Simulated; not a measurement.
## Nudged elastic band run: ClF3H2OTi

Input file:

```yaml
crystal:
  periodic: [false, false, false]
  atoms:
    - { symbol: Ti, position_ang: [-0.055137, -0.170435, 0.051236] }
    - { symbol: O, position_ang: [-0.209089, -0.239536, 1.892102] }
    - { symbol: H, position_ang: [-0.730215, 0.353511, 2.462819] }
    - { symbol: F, position_ang: [1.531698, 0.165806, -0.593308] }
    - { symbol: F, position_ang: [-0.902253, 1.329733, -0.21221] }
    - { symbol: Cl, position_ang: [-1.231478, -1.632565, -1.106322] }
    - { symbol: F, position_ang: [1.067258, -2.019955, 1.03227] }
    - { symbol: H, position_ang: [0.679315, -1.586959, 1.809712] }
basis:
  gaussian: { orbitals: def2-SVP }
hamiltonian:
  xc: pbe
neb:
  order_check: false
  images: 5
  f_tol: 0.05
  max_iterations: 60
  final_atoms:
    - { symbol: Ti, position_ang: [0.38139595, -0.24561686, -0.06814593] }
    - { symbol: O, position_ang: [-0.51603035, -0.41071951, 2.06449207] }
    - { symbol: H, position_ang: [-1.31601817, -0.9644641, 1.94524813] }
    - { symbol: F, position_ang: [1.10064709, -0.25469377, -1.65689686] }
    - { symbol: F, position_ang: [0.22721072, 1.46993191, 0.20250163] }
    - { symbol: Cl, position_ang: [-1.51428151, -1.37005514, -0.53594772] }
    - { symbol: F, position_ang: [1.67379374, -1.05635249, 0.82097068] }
    - { symbol: H, position_ang: [0.11338154, -0.96843005, 2.564077] }
  initial_path:
    images:
      - { positions_ang: [[-0.055137, -0.170435, 0.051236], [-0.209089, -0.239536, 1.892102], [-0.730215, 0.353511, 2.462819], [1.531698, 0.165806, -0.593308], [-0.902253, 1.329733, -0.21221], [-1.231478, -1.632565, -1.106322], [1.067258, -2.019955, 1.03227], [0.679315, -1.586959, 1.809712]] }
      - { positions_ang: [[-0.03691697, -0.10900896, 0.03752141], [-0.13131979, -0.17064793, 2.02122704], [-0.78197068, 0.1328898, 2.51551172], [1.59390388, 0.11125592, -0.60167783], [-0.88402361, 1.39692916, -0.32781263], [-1.20524253, -1.71755767, -1.00618869], [0.96909691, -1.96997956, 0.89974018], [0.62657181, -1.47428077, 1.7979778]] }
      - { positions_ang: [[-0.01869694, -0.04758292, 0.02380682], [-0.05355059, -0.10175985, 2.15035209], [-0.83372636, -0.08773139, 2.56820445], [1.65610975, 0.05670585, -0.61004766], [-0.86579422, 1.46412532, -0.44341525], [-1.17900706, -1.80255034, -0.90605538], [0.87093581, -1.92000412, 0.76721035], [0.57382861, -1.36160255, 1.7862436]] }
      - { positions_ang: [[-0.00047691, 0.01384312, 0.01009222], [0.02421862, -0.03287178, 2.27947713], [-0.88548205, -0.30835259, 2.62089717], [1.71831563, 0.00215577, -0.61841749], [-0.84756484, 1.53132149, -0.55901788], [-1.1527716, -1.887543, -0.80592207], [0.77277472, -1.87002868, 0.63468053], [0.52108542, -1.24892432, 1.77450939]] }
      - { positions_ang: [[0.12681404, -0.07264354, -0.01598716], [-0.15586437, -0.15882102, 2.20781544], [-1.02899409, -0.52705642, 2.39568082], [1.51242611, -0.08346074, -0.96457728], [-0.48930632, 1.51085829, -0.30517804], [-1.2732749, -1.71504705, -0.71593062], [1.07311439, -1.59880328, 0.69677724], [0.38518413, -1.15542623, 2.0376986]] }
      - { positions_ang: [[0.254105, -0.1591302, -0.04206655], [-0.33594736, -0.28477027, 2.13615375], [-1.17250613, -0.74576026, 2.17046448], [1.3065366, -0.16907726, -1.31073707], [-0.1310478, 1.4903951, -0.05133821], [-1.39377821, -1.54255109, -0.62593917], [1.37345407, -1.32757788, 0.75887396], [0.24928283, -1.06192814, 2.3008878]] }
      - { positions_ang: [[0.38139595, -0.24561686, -0.06814593], [-0.51603035, -0.41071951, 2.06449207], [-1.31601817, -0.9644641, 1.94524813], [1.10064709, -0.25469377, -1.65689686], [0.22721072, 1.46993191, 0.20250163], [-1.51428151, -1.37005514, -0.53594772], [1.67379374, -1.05635249, 0.82097068], [0.11338154, -0.96843005, 2.564077]] }
```

Launched with:

```bash
$ dft run input.yaml --threads 4 --pin off --max-ram 5120MiB --backend cpu --events-out ev --progress --plain --runs-dir out
```

Output, in part (warnings, iteration lines, the closing report on the highest movable image, with atoms numbered from 0):

```
NEB end point (image 0): max|allowed force component| = 2.855e-2 eV/Å (the criterion of neb.relax_end_points is 1.000e-2)
NEB end point (image 6): max|allowed force component| = 2.670e-2 eV/Å (the criterion of neb.relax_end_points is 1.000e-2)
NEB iter   1: max|band force component| = 6.373e0 eV/Å  barrier→ = 2.4519 eV  barrier← = 3.1418 eV  Δτ_max = 0.2000 Å  (294 SCF iters)
NEB iter   2: max|band force component| = 2.256e0 eV/Å  barrier→ = 1.2862 eV  barrier← = 1.9760 eV  Δτ_max = 0.2000 Å  (192 SCF iters)
NEB iter   3: max|band force component| = 1.427e0 eV/Å  barrier→ = 0.5795 eV  barrier← = 1.2694 eV  Δτ_max = 0.1932 Å  (187 SCF iters)
NEB iter   4: max|band force component| = 1.243e0 eV/Å  barrier→ = 0.2406 eV  barrier← = 0.9304 eV  Δτ_max = 0.1710 Å  (181 SCF iters)
NEB iter   5: max|band force component| = 8.863e-1 eV/Å  barrier→ = 0.1806 eV  barrier← = 0.8705 eV  Δτ_max = 0.1995 Å  (179 SCF iters)
NEB iter   6: max|band force component| = 4.561e-1 eV/Å  barrier→ = 0.1604 eV  barrier← = 0.8502 eV  CI = image 2  Δτ_max = 0.1212 Å  (170 SCF iters)
NEB iter   7: max|band force component| = 8.288e-1 eV/Å  barrier→ = 0.1547 eV  barrier← = 0.8445 eV  CI = image 2  Δτ_max = 0.0609 Å  (159 SCF iters)
NEB iter   8: max|band force component| = 2.316e-1 eV/Å  barrier→ = 0.1395 eV  barrier← = 0.8294 eV  CI = image 2  Δτ_max = 0.1216 Å  (159 SCF iters)
NEB iter   9: max|band force component| = 1.850e-1 eV/Å  barrier→ = 0.1268 eV  barrier← = 0.8167 eV  CI = image 2  Δτ_max = 0.1215 Å  (160 SCF iters)
NEB iter  10: max|band force component| = 2.955e-1 eV/Å  barrier→ = 0.1158 eV  barrier← = 0.8057 eV  CI = image 2  Δτ_max = 0.0612 Å  (160 SCF iters)
NEB iter  11: max|band force component| = 1.457e-1 eV/Å  barrier→ = 0.1118 eV  barrier← = 0.8017 eV  CI = image 2  Δτ_max = 0.1216 Å  (162 SCF iters)
NEB iter  12: max|band force component| = 3.432e-1 eV/Å  barrier→ = 0.1095 eV  barrier← = 0.7993 eV  CI = image 2  Δτ_max = 0.0611 Å  (161 SCF iters)
NEB iter  13: max|band force component| = 1.212e-1 eV/Å  barrier→ = 0.1085 eV  barrier← = 0.7983 eV  CI = image 2  Δτ_max = 0.1218 Å  (160 SCF iters)
NEB iter  14: max|band force component| = 1.425e-1 eV/Å  barrier→ = 0.1081 eV  barrier← = 0.7979 eV  CI = image 2  Δτ_max = 0.0602 Å  (163 SCF iters)
NEB iter  15: max|band force component| = 1.225e-1 eV/Å  barrier→ = 0.1080 eV  barrier← = 0.7979 eV  CI = image 2  Δτ_max = 0.0596 Å  (150 SCF iters)
NEB iter  16: max|band force component| = 1.738e-1 eV/Å  barrier→ = 0.1080 eV  barrier← = 0.7979 eV  CI = image 2  Δτ_max = 0.0305 Å  (145 SCF iters)
NEB iter  17: max|band force component| = 1.429e-1 eV/Å  barrier→ = 0.1080 eV  barrier← = 0.7979 eV  CI = image 2  Δτ_max = 0.0305 Å  (142 SCF iters)
NEB iter  18: max|band force component| = 1.530e-1 eV/Å  barrier→ = 0.1080 eV  barrier← = 0.7978 eV  CI = image 2  Δτ_max = 0.0612 Å  (138 SCF iters)
NEB iter  19: max|band force component| = 1.520e-1 eV/Å  barrier→ = 0.1080 eV  barrier← = 0.7978 eV  CI = image 2  Δτ_max = 0.1227 Å  (134 SCF iters)
NEB iter  20: max|band force component| = 1.116e-1 eV/Å  barrier→ = 0.1080 eV  barrier← = 0.7978 eV  CI = image 2  Δτ_max = 0.1229 Å  (148 SCF iters)
NEB iter  21: max|band force component| = 1.732e-1 eV/Å  barrier→ = 0.1080 eV  barrier← = 0.7978 eV  CI = image 2  Δτ_max = 0.0611 Å  (154 SCF iters)
NEB iter  22: max|band force component| = 2.267e-1 eV/Å  barrier→ = 0.1080 eV  barrier← = 0.7978 eV  CI = image 2  Δτ_max = 0.0304 Å  (147 SCF iters)
NEB iter  23: max|band force component| = 2.189e-1 eV/Å  barrier→ = 0.1080 eV  barrier← = 0.7978 eV  CI = image 2  Δτ_max = 0.0304 Å  (143 SCF iters)
NEB iter  24: max|band force component| = 2.333e-1 eV/Å  barrier→ = 0.1080 eV  barrier← = 0.7978 eV  CI = image 2  Δτ_max = 0.0609 Å  (140 SCF iters)
NEB iter  25: max|band force component| = 1.464e-1 eV/Å  barrier→ = 0.1080 eV  barrier← = 0.7978 eV  CI = image 2  Δτ_max = 0.1215 Å  (137 SCF iters)
NEB iter  26: max|band force component| = 1.574e-1 eV/Å  barrier→ = 0.1080 eV  barrier← = 0.7978 eV  CI = image 2  Δτ_max = 0.1237 Å  (133 SCF iters)
NEB iter  27: max|band force component| = 1.282e-1 eV/Å  barrier→ = 0.1080 eV  barrier← = 0.7978 eV  CI = image 2  Δτ_max = 0.0357 Å  (134 SCF iters)
NEB iter  28: max|band force component| = 4.023e-2 eV/Å  barrier→ = 0.1080 eV  barrier← = 0.7978 eV  CI = image 2  Δτ_max = 0.0000 Å  (290 SCF iters)
Total energy: -45840.26944465 eV, -1684.5988304404 hartree
Atom 0 at     0.044976    -0.287813     0.017758 Å, force    -0.000012    -0.000037    -0.000013 eV/Å
Atom 1 at    -0.044361    -0.180224     1.971221 Å, force     0.000174     0.000076    -0.000027 eV/Å
Atom 2 at    -0.778764     0.159201     2.512625 Å, force    -0.000093    -0.000150     0.000056 eV/Å
Atom 3 at     1.528038     0.149245    -0.777587 Å, force    -0.000021    -0.000000    -0.000016 eV/Å
Atom 4 at    -0.885357     1.187160    -0.093382 Å, force     0.000068     0.000022     0.000008 eV/Å
Atom 5 at    -1.196004    -1.654067    -1.177565 Å, force     0.000015    -0.000023     0.000042 eV/Å
Atom 6 at     0.967953    -1.886016     1.023161 Å, force    -0.000074     0.000097     0.000155 eV/Å
Atom 7 at     0.513618    -1.287887     1.860068 Å, force    -0.000056     0.000016    -0.000205 eV/Å
Dipole moment:    -0.255060     0.105842     0.557095 e Å
```

The forces met the threshold. The profile has 2 maxima (images 2, 4) with wells between them (image 3): this band takes more than one step, which may be the mechanism or a detour left from its start path. A vibrational analysis at the climbing image gives one clearly imaginary mode, 473i cm⁻¹: a first-order saddle point. The orbitals stay closed-shell, which can raise the energy where a bond breaks towards radicals; this wasn't checked here.

Final band (atoms are numbered from 1 in the order of the input):

| image | path coordinate (Å) | energy (kcal/mol) | F7–H8 (Å) | O2–H8 (Å) |
| --- | --- | --- | --- | --- |
| 0 | 0.00 | 0.0 | 0.97 | 1.62 |
| 1 | 0.29 | 0.9 | 1.01 | 1.45 |
| 2 | 0.58 | 2.5 | 1.12 | 1.25 |
| 3 | 2.04 | -12.5 | 2.00 | 0.98 |
| 4 | 3.50 | -10.9 | 2.24 | 0.98 |
| 5 | 4.96 | -13.2 | 2.60 | 0.97 |
| 6 | 6.42 | -15.9 | 2.34 | 0.98 |

Run time: 3.3 min on 4 threads of Arm Neoverse V1, on a shared host, peak memory 0.19 GiB.
